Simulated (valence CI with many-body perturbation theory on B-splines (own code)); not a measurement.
## Hs¹⁰¹⁺: electric-dipole lines

Method: valence CI with perturbative core correlation (CI+MBPT): five valence electrons over a frozen Dirac-Fock core [He], a basis of 11 s, 11 p, 10 d, 8 f, 5 g, 2 h functions for each j, with the one-electron correlation potential Σ1 (screened to all orders), the two-electron term Σ2, the three-electron term Σ3, Breit, model QED; selected single and double excitations, second order for the rest, scaled by the run's own slope (own B-spline code, finite nucleus).

The last digits are not significant, and no measured levels were compared; by estimate large intervals hold to a few tenths of a per cent, small ones and those within an open d or f shell to about a per cent. Among the levels kept, up to 5000 cm⁻¹ of a level comes from second order outside the variational space, and about a tenth of that is noise between levels of different J, which matters for small intervals.

Lines 1 to 50 of 600 in falling wavelength, among levels below 34331 eV, chosen from the strongest by gf and those to the six lowest levels. Wavelengths and rates use the calculated energies. Electric multipoles are in the length gauge with retardation, E1 and E2 with the static RPA response of the core. Weak lines are less certain than strong ones. Lines between different terms over intervals too small for the method are left out, as are lines whose strength nearly cancels. The highest levels of a list are the least certain.

Levels are named by their leading jj configuration (3d3/2^4 stands for four electrons in 3d with j = 3/2), which in mixed levels can hold well under half, so a name can repeat and another be missing. Letters in brackets count levels of one name in rising energy.

```tsv
λ vac (Å)	Upper	Lower	A (s⁻¹)	S (a.u.) with core polarisation	S without
1005	(2s^2 2p1/2^2 6h11/2) J=11/2	(2s^2 2p1/2^2 6g9/2) J=9/2	7.70e+07	4.62e-01	4.62e-01
902.5	(2s^2 2p1/2^2 6d3/2) J=3/2	(2s^2 2p1/2^2 6p3/2) J=3/2	4.18e+07	6.07e-02	6.07e-02
659.6	(2s^2 2p1/2^2 6h9/2) J=9/2	(2s^2 2p1/2^2 6g7/2) J=7/2	2.65e+08	3.76e-01	3.76e-01
636.5	(2s^2 2p1/2^2 6g9/2) J=9/2	(2s^2 2p1/2^2 6f7/2) J=7/2	5.36e+08	6.82e-01	6.82e-01
615.4	(2s^2 2p1/2^2 6p1/2) J=1/2	(2s^2 2p1/2^2 6s) J=1/2	6.16e+08	1.42e-01	1.42e-01
518.0	(2s^2 2p1/2^2 5d3/2) J=3/2	(2s^2 2p1/2^2 5p3/2) J=3/2	9.91e+07	2.72e-02	2.72e-02
379.1	(2s^2 2p1/2^2 5g9/2) J=9/2	(2s^2 2p1/2^2 5f7/2) J=7/2	7.91e+08	2.13e-01	2.13e-01
374.6	(2s^2 2p1/2^2 6g7/2) J=7/2	(2s^2 2p1/2^2 6f5/2) J=5/2	2.53e+09	5.25e-01	5.25e-01
346.4	(2s^2 2p1/2^2 5p1/2) J=1/2	(2s^2 2p1/2^2 5s) J=1/2	1.56e+09	6.41e-02	6.41e-02
321.3	(2s^2 2p1/2^2 6f7/2) J=7/2	(2s^2 2p1/2^2 6d5/2) J=5/2	5.38e+09	7.05e-01	7.05e-01
234.6	(2s^2 2p1/2^2 4d3/2) J=3/2	(2s^2 2p1/2^2 4p3/2) J=3/2	3.80e+08	9.69e-03	9.69e-03
220.9	(2s^2 2p1/2^2 5g7/2) J=7/2	(2s^2 2p1/2^2 5f5/2) J=5/2	3.84e+09	1.64e-01	1.64e-01
184.7	(2s^2 2p1/2^2 5f7/2) J=7/2	(2s^2 2p1/2^2 5d5/2) J=5/2	1.16e+10	2.89e-01	2.89e-01
168.3	(2s^2 2p1/2^2 4p1/2) J=1/2	(2s^2 2p1/2^2 4s) J=1/2	5.03e+09	2.37e-02	2.37e-02
157.3	(2s^2 2p1/2^2 6f5/2) J=5/2	(2s^2 2p1/2^2 6d3/2) J=3/2	4.25e+10	4.90e-01	4.90e-01
143.5	(2s^2 2p1/2^2 6d5/2) J=5/2	(2s^2 2p1/2^2 6p3/2) J=3/2	6.50e+10	5.69e-01	5.69e-01
96.55	(2s^2 2p1/2^2 4f7/2) J=7/2	(2s^2 2p1/2^2 4d5/2) J=5/2	2.28e+10	8.10e-02	8.10e-02
90.33	(2s^2 2p1/2^2 5f5/2) J=5/2	(2s^2 2p1/2^2 5d3/2) J=3/2	9.21e+10	2.01e-01	2.01e-01
89.44	(2s^2 2p1/2^2 3d3/2) J=3/2	(2s^2 2p1/2^2 3p3/2) J=3/2	1.55e+09	2.18e-03	2.18e-03
85.97	(2s 2p1/2^2 2p3/2 3p1/2) J=5/2	(2s 2p1/2^2 2p3/2 3s) J=3/2 [a]	4.78e+09	9.00e-03	9.00e-03
82.79	(2s^2 2p1/2^2 5d5/2) J=5/2	(2s^2 2p1/2^2 5p3/2) J=3/2	1.53e+11	2.58e-01	2.58e-01
82.17	(2s 2p1/2^2 2p3/2 3p1/2) J=3/2 [a]	(2s 2p1/2^2 2p3/2 3s) J=3/2 [a]	2.01e+09	2.20e-03	2.20e-03
77.08	(2s 2p1/2^2 2p3/2 3d3/2) J=5/2 [b]	(2s 2p1/2^2 2p3/2 3p3/2) J=5/2 [b]	1.77e+09	2.41e-03	2.41e-03
76.31	(2s 2p1/2^2 2p3/2 3p1/2) J=1/2	(2s 2p1/2^2 2p3/2 3s) J=3/2 [b]	1.16e+10	5.07e-03	5.08e-03
76.28	(2s 2p1/2^2 2p3/2 3p1/2) J=3/2 [b]	(2s 2p1/2^2 2p3/2 3s) J=3/2 [b]	7.25e+09	6.36e-03	6.36e-03
76.21	(2s^2 2p1/2 2p3/2 3p1/2) J=5/2	(2s^2 2p1/2 2p3/2 3s) J=3/2 [b]	7.15e+09	9.37e-03	9.37e-03
74.67	(2s^2 2p1/2 2p3/2 3p1/2) J=3/2 [a]	(2s^2 2p1/2 2p3/2 3s) J=1/2	4.41e+09	3.62e-03	3.62e-03
73.07	(2s^2 2p1/2 2p3/2 3d3/2) J=7/2	(2s^2 2p1/2 2p3/2 3p3/2) J=7/2	2.32e+09	3.57e-03	3.57e-03
72.03	(2s^2 2p1/2 2p3/2 3p1/2) J=3/2 [a]	(2s^2 2p1/2 2p3/2 3s) J=5/2	4.16e+09	3.07e-03	3.07e-03
70.78	(2s 2p1/2^2 2p3/2 3d3/2) J=7/2	(2s 2p1/2^2 2p3/2 3p3/2) J=7/2	2.71e+09	3.80e-03	3.80e-03
69.76	(2s^2 2p1/2 2p3/2 3p1/2) J=5/2	(2s^2 2p1/2 2p3/2 3s) J=5/2	8.49e+09	8.54e-03	8.54e-03
68.58	(2s^2 2p1/2 2p3/2 3p1/2) J=1/2	(2s^2 2p1/2 2p3/2 3s) J=3/2 [a]	1.63e+10	5.20e-03	5.20e-03
67.54	(2s^2 2p1/2 2p3/2 3p1/2) J=3/2 [a]	(2s^2 2p1/2 2p3/2 3s) J=3/2 [a]	8.54e+09	5.19e-03	5.19e-03
66.63	(2s 2p1/2^2 2p3/2 3p1/2) J=3/2 [b]	(2s 2p1/2^2 2p3/2 3s) J=1/2	9.71e+09	5.67e-03	5.67e-03
65.31	(2s^2 2p1/2^2 3p1/2) J=1/2	(2s^2 2p1/2^2 3s) J=1/2	2.29e+10	6.29e-03	6.29e-03
63.02	(2s^2 2p1/2 2p3/2 3d3/2) J=5/2 [b]	(2s^2 2p1/2 2p3/2 3p3/2) J=5/2 [a]	2.49e+09	1.85e-03	1.85e-03
62.04	(2s 2p1/2^2 2p3/2 3p1/2) J=5/2	(2s 2p1/2^2 2p3/2 3s) J=5/2	1.31e+10	9.25e-03	9.25e-03
60.03	(2s 2p1/2^2 2p3/2 3p1/2) J=3/2 [a]	(2s 2p1/2^2 2p3/2 3s) J=5/2	2.40e+10	1.02e-02	1.02e-02
47.41	(2s^2 2p1/2^2 4f5/2) J=5/2	(2s^2 2p1/2^2 4d3/2) J=3/2	1.78e+11	5.61e-02	5.61e-02
46.03	(2s^2 2p1/2 2p3/2 3p1/2) J=3/2 [b]	(2s^2 2p1/2 2p3/2 3s) J=3/2 [b]	1.40e+10	2.69e-03	2.69e-03
44.55	(2s^2 2p1/2 2p3/2 3p1/2) J=3/2 [b]	(2s^2 2p1/2 2p3/2 3s) J=1/2	1.09e+10	1.91e-03	1.91e-03
43.59	(2s^2 2p1/2 2p3/2 3p1/2) J=3/2 [b]	(2s^2 2p1/2 2p3/2 3s) J=5/2	4.49e+10	7.34e-03	7.34e-03
42.23	(2s^2 2p1/2^2 4d5/2) J=5/2	(2s^2 2p1/2^2 4p3/2) J=3/2	4.19e+11	9.35e-02	9.35e-02
41.91	(2s^2 2p1/2 2p3/2 3p1/2) J=3/2 [b]	(2s^2 2p1/2 2p3/2 3s) J=3/2 [a]	1.17e+10	1.70e-03	1.70e-03
37.65	(2s^2 2p1/2^2 6d3/2) J=3/2	(2s^2 2p1/2^2 6p1/2) J=1/2	2.70e+12	2.85e-01	2.85e-01
36.93	(2s^2 2p1/2^2 6p3/2) J=3/2	(2s^2 2p1/2^2 6s) J=1/2	2.90e+12	2.89e-01	2.89e-01
26.70	(2s 2p1/2^2 2p3/2 3p1/2) J=5/2	(2s^2 2p1/2 2p3/2 3p1/2) J=3/2 [b]	1.92e+10	1.08e-03	1.08e-03
23.06	(2s 2p1/2^2 2p3/2 3d3/2) J=7/2	(2s^2 2p1/2 2p3/2 3d3/2) J=5/2 [b]	3.22e+10	1.56e-03	1.56e-03
22.93	(2s 2p1/2^2 2p3/2 3d5/2) J=9/2	(2s^2 2p1/2 2p3/2 3d5/2) J=9/2	2.62e+10	1.56e-03	1.56e-03
22.76	(2s 2p1/2^2 2p3/2 3d5/2) J=7/2 [a]	(2s^2 2p1/2 2p3/2 3d5/2) J=7/2 [b]	2.56e+10	1.19e-03	1.19e-03
```

Cost: the calculation behind this took 81 s of wall time on one thread of Arm Neoverse V1. The host was shared, so the time is rough.
